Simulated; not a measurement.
Compare A (`C=C[SiH2][SiH2]O`) with its isomer B (`COC1[SiH2][SiH2]1`).

Computed with an electronic-structure code on PBE0-D4/def2-TZVP structures; ΔE is electronic, products minus reactants. CCSD(T)/CBS adds triple-zeta CCSD(T) − MP2 to the extrapolated MP2 energy (def2 sets, frozen cores). DFT in def2-TZVPP. B3LYP here is the variant with VWN-RPA as its local correlation; programs differ in this. Each species was taken in one conformer, which may not be the lowest.

Problem. Which is lower in electronic energy at CCSD(T)/CBS, and by how much? (Best estimate.)

Solution. The program gave: A, by 264.5 kJ/mol.

Problem. Give E(B) − E(A) in kJ/mol with r2SCAN-D4, ωB97M-V, B3LYP, B3LYP-D4, CCSD(T)/def2-TZVPP, HF/def2-TZVPP, CCSD/def2-TZVPP. (Estimate.)

Solution. The program gave: r2SCAN-D4 242.2, ωB97M-V 251.3, B3LYP 261.2, B3LYP-D4 259.2, CCSD(T)/def2-TZVPP 261.3, HF/def2-TZVPP 299.9, CCSD/def2-TZVPP 267.1. None reverses the order clearly.

Largest T1 diagnostic: 0.013.

In def2-TZVPP, CCSD(T) changes the Hartree–Fock value by −38.5 kJ/mol (the triples alone add −5.7 kJ/mol) and MP2 changes it by −35.9 kJ/mol. From PBE to PBE0 (25 % exact exchange), in def2-TZVPP and without D4, E(B) − E(A) moves by +8.6 kJ/mol.

Wall times of runs on species here (13 atoms): PBE0-D4/def2-TZVPP single point (2 runs), 2.2 to 3.6 s each; B3LYP-D4/def2-TZVPP single point (2 runs), 3.4 to 6 s each; PBE0-D4/def2-TZVP relaxation (2 runs), 30 to 33 s each; PBE0-D4/def2-TZVP vibrational analysis, 3 min. They ran on 4 threads of Intel Xeon 6975P-C. The hosts were shared, and the program was a development build.
